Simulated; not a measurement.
Species: SiBr2, charge 0, multiplicity 3. 
Structure (B3LYP-D3(BJ)/def2-TZVP minimum search):
```
Si
Br 1 2.2354
Br 1 2.2354 2 119.65
```
Charge 0, spin multiplicity 3.

Basis-set convergence of Hartree-Fock and CCSD correlation energies (hartree) with the program. Conventions: valence correlation only, UHF/UKS for unpaired electrons, spin-orbit terms neglected. The frozen core is the preceding noble-gas configuration, with the filled d and f shells of earlier blocks. No relativistic terms.

| basis | functions | E(HF) | E(corr, CCSD) |
|---|---|---|---|
| def2-SVP | 82 | -5433.05410 | -0.32174 |
| def2-TZVPP | 138 | [?] | [?] |

Q: Some entries are withheld; supply them.

A: 
- def2-TZVPP, E(HF): -5433.78981
- def2-TZVPP, E(corr, CCSD): -0.42617
